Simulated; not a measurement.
Values are calculated unless marked as measured or tabulated.
Species: neutral beryllium. Configuration: 1s1 2s2 3s1 (not the ground configuration). Code: a radial shooting solver on a logarithmic mesh with Libxc functionals. Model: Dirac Kohn-Sham, Wu-Cohen GGA, spin-unpolarised, spherical densities, finite nucleus; Fermi nuclear charge, rms radius 2.519 fm.

Normalised radial functions P(r) = r R(r) (large component), r in bohr:

```
   r/bohr * 1s1/2, o 2s1/2, + 3s1/2 (the largest magnitude, 1.44, reaches the edge; | marks zero, & curves that meet)
  0.03637                             |+o      *
  0.04623                             |+ o       *
  0.05877                             |+  o         *
  0.07412                             |+  o           *
  0.09423                             |+   o             *
   0.1188                             | +   o               *
   0.1511                             | +   o                 *
    0.192                             | +   o                   *
   0.2422                             | +   o                    *
   0.3079                             |+   o                     *
   0.3883                             |+  o                   *
   0.4936                             +o                   *
   0.6275                           o+|               *
   0.7913                       o   + |          *
    1.006                   o      +  |     *
    1.279                o         +  |  *
    1.613               o          +  |*
     2.05                o          + *
    2.586                   o         *+
    3.287                       o     *  +
    4.179                          o  *     +
     5.27                            o*       +
    6.699                             &       +
    8.516                             &     +
    10.74                             &   +
    13.65                             & +
    17.22                             &
    21.89                             &
```

1s1/2: eigenvalue -145.98 eV, 0 radial nodes, <r> = 0.388 bohr, 90 % of the charge inside 0.693 bohr. 2s1/2: eigenvalue -13.448 eV, 1 radial node at r = 0.535 bohr, <r> = 1.94 bohr, 90 % of the charge inside 3.02 bohr. 3s1/2: eigenvalue -1.764 eV, 2 radial nodes at r = 0.522, 2.46 bohr, <r> = 6.81 bohr, 90 % of the charge inside 9.92 bohr.

Time and hardware: the run behind this took 0.06 s on one thread (processor not recorded).
